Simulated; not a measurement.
Results of a calculation; reference values are marked as such.
Dispersion coefficients C6 (hartree bohr^6) between ground-configuration atoms and ions, from the Casimir-Polder integral (3/pi) of alpha_A(iw) alpha_B(iw). Code: a radial shooting solver on a logarithmic mesh with Libxc functionals. Model: scalar-relativistic Kohn-Sham, LDA (Slater exchange, Perdew-Wang correlation), spin-polarised, spherical densities, finite nucleus; open shells are filled with parallel spins first (spin-orbit coupling, left out, can overturn this in heavy ions); Fermi nuclear charge, rms radius of each element as measured or else 0.836 A^(1/3) + 0.57 fm. Response by self-consistent Sternheimer equations with the Hartree and adiabatic LDA kernel, the relativistic mass of each level held fixed and spin-orbit coupling left out. For heavy and open-shell atoms this level of theory can miss by tens of per cent.

C6,Er,Rb+,Cd,No,Ir+,B3+,Al+,Dy
Er,1885,,,,,,,
Rb+,246.7,57.59,,,,,,
Cd,824.1,136.2,395.8,,,,,
No,1576,226.7,715.0,1337,,,,
Ir+,522.9,103.2,269.5,466.9,194.0,,,
B3+,0.7464,0.2492,0.4749,0.7471,0.4135,0.002835,,
Al+,445.4,71.30,213.0,385.6,143.3,0.2224,115.9,
Dy,2001,258.9,870.4,1670,550.4,0.7771,470.2,2125

Static polarisabilities (bohr^3): Er ([Xe] 4f12 6s2) 134.7, Rb+ ([Kr]) 9.461, Cd ([Kr] 4d10 5s2) 44.67, No ([Rn] 5f14 7s2) 101.3, Ir+ ([Xe] 4f14 5d7 6s1) 23.75, B3+ ([He]) 0.02092, Al+ ([Ne] 3s2) 23.31, Dy ([Xe] 4f10 6s2) 146.1. The combination rule 2 Ca Cb / ((alpha_b/alpha_a) Ca + (alpha_a/alpha_b) Cb) gives 865.2 for Cd-Dy, against 870.4 from the integral.

Time and hardware: 8 timed runs behind this needed 0.18 to 4.6 s of wall time each (median 3 s), on one thread (processor not recorded).
